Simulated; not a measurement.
Pulling on the O2–H3 bond in H2O2Pb (SMILES [OH][Pb][OH]) (multiplicity 1 held, fragments rigid). Energies count from the point at 0.966 Å.
Geometry at that point (charge 0, multiplicity 1):
```xyz
5

Pb     0.0578    -0.1420     0.2238
O      1.1458     1.3095    -0.8134
H      0.6459     1.6195    -1.5803
O     -1.5330     0.0132    -1.1585
H     -2.2920    -0.5579    -0.9968
```

Restricted levels (R-, RO-) in cc, def2 and unpolarised 6-31G sets keep to the state of the molecule at rest. Active spaces are followed from a long bond inwards. Levels need not reach the same state.

Correlated levels freeze the cores. Filled d and f shells under p-block atoms count as core.

Codes used: the program.  In def2 rows elements past Kr take small-core potentials, without spin–orbit coupling.

R-PBE/def2-TZVPP gives 145.75 kcal/mol for the energy at R = 3.093 Å.

Q: How do the other levels lie against it? Give each less PBE: R-r2SCAN/def2-TZVPP, R-wB97X-V/def2-TZVPP, R-MP2/def2-TZVPP, R-CCSD(T)/def2-TZVPP, SC-NEVPT2 on CASSCF(4,3)/def2-TZVPP, FIC-MRCISD+Q on CASSCF(4,3)/def2-TZVPP.

A: R-r2SCAN/def2-TZVPP 11.81; R-wB97X-V/def2-TZVPP 39.94; R-MP2/def2-TZVPP -0.06; R-CCSD(T)/def2-TZVPP -35.62; SC-NEVPT2 on CASSCF(4,3)/def2-TZVPP -19.18; FIC-MRCISD+Q on CASSCF(4,3)/def2-TZVPP -24.97 kcal/mol. 2 of 6 lie above PBE; the widest gap is to R-wB97X-V/def2-TZVPP. Restricted coupled cluster breaks down on a bond stretched this far, where its curve can end too high or turn over, so the R-CCSD(T) value, here below both multireference levels, shows a failure of the method and is not the bond's true energy.

Doubts at one or more of the structures used: a restricted determinant that unrestricted orbitals would lower (R-PBE/def2-TZVPP, R-r2SCAN/def2-TZVPP, R-wB97X-V/def2-TZVPP, R-MP2/def2-TZVPP, R-CCSD(T)/def2-TZVPP); other coupled-cluster roots lie near (R-CCSD(T)/def2-TZVPP); T1 above 0.05 (R-CCSD(T)/def2-TZVPP); active orbitals that take no part (SC-NEVPT2 on CASSCF(4,3)/def2-TZVPP, FIC-MRCISD+Q on CASSCF(4,3)/def2-TZVPP).
